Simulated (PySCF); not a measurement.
Isomers of C3H7N. All species are isolated molecules in the gas phase. One relaxed conformer stands for each flexible species; it need not be the lowest. Strings in code marks are SMILES.

Level of theory: PBE0-D3(BJ)/def2-TZVP run with PySCF. All candidates: neutral, multiplicity 1. 

- HOMO = -6.53 eV
- HOMO–LUMO gap = 7.90 eV

Task: Which member has these values?
A) `NC1CC1`
B) `C=CCN`
C) `CC(C)=N`
D) `C=CNC` (C–C–N–C torsion 152°)

Result: A, `NC1CC1`. The others give `CC(C)=N`: -7.39 eV, 7.64 eV; `C=CCN`: -7.05 eV, 7.44 eV; `C=CNC` (C–C–N–C torsion 152°): -5.75 eV, 6.72 eV
